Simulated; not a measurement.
Results of a calculation; reference values are marked as such.
Pu LIII, configuration [Kr] 4d6. Level of theory: scalar-relativistic Kohn-Sham, exchange-only LDA, spin-polarised, spherical densities, point nucleus; open shells are filled with parallel spins first (spin-orbit coupling, left out, can overturn this in heavy ions) (a radial shooting solver on a logarithmic mesh with Libxc functionals).

Normalised radial functions P(r) = r R(r), r in bohr:

r,4p up,4p down
0.0007654,0.0088,0.0088
0.000863,0.0107,0.0107
0.0009653,0.0127,0.0127
0.001088,0.0154,0.0154
0.001227,0.0187,0.0187
0.001384,0.0226,0.0226
0.00156,0.0273,0.0273
0.001759,0.0330,0.0330
0.001983,0.0399,0.0398
0.002236,0.0481,0.0481
0.002521,0.0580,0.0580
0.00282,0.0691,0.0690
0.003179,0.0832,0.0831
0.003585,0.0999,0.0999
0.004042,0.1199,0.1198
0.004557,0.1436,0.1435
0.005138,0.1715,0.1713
0.005793,0.2042,0.2040
0.006531,0.2422,0.2421
0.007364,0.2862,0.2860
0.008237,0.3330,0.3328
0.009287,0.3895,0.3892
0.01047,0.4526,0.4523
0.01181,0.5218,0.5214
0.01331,0.5962,0.5957
0.01501,0.6738,0.6732
0.01692,0.7519,0.7512
0.01908,0.8263,0.8256
0.02151,0.8916,0.8909
0.02406,0.9382,0.9374
0.02713,0.9648,0.9639
0.03059,0.9578,0.9568
0.03449,0.9073,0.9064
0.03889,0.8039,0.8030
0.04384,0.6405,0.6396
0.04943,0.4142,0.4134
0.05574,0.1292,0.1286
0.06284,-0.2012,-0.2016
0.07029,-0.5290,-0.5291
0.07925,-0.8674,-0.8671
0.08936,-1.1481,-1.1475
0.1007,-1.3209,-1.3198
0.1136,-1.3382,-1.3367
0.1281,-1.1664,-1.1644
0.1444,-0.7966,-0.7942
0.1628,-0.2544,-0.2517
0.1836,0.3974,0.4002
0.2053,1.0222,1.0245
0.2315,1.6073,1.6084
0.261,2.0092,2.0089
0.2943,2.1655,2.1642
0.3318,2.0684,2.0671
0.3741,1.7672,1.7668
0.4218,1.3517,1.3525
0.4756,0.9214,0.9233
0.5363,0.5554,0.5576
0.5998,0.3070,0.3089
0.6763,0.1411,0.1424
0.7625,0.0552,0.0559
0.8597,0.0180,0.0183
0.9694,0.0048,0.0049

4p up: eigenvalue -3434.0 eV, 2 radial nodes at r = 0.0585, 0.171 bohr, <r> = 0.303 bohr, 90 % of the charge inside 0.433 bohr. 4p down: eigenvalue -3420.3 eV, 2 radial nodes at r = 0.0585, 0.171 bohr, <r> = 0.303 bohr, 90 % of the charge inside 0.433 bohr.

Timing: the calculation behind this took 0.22 s of wall time on one thread (processor not recorded).
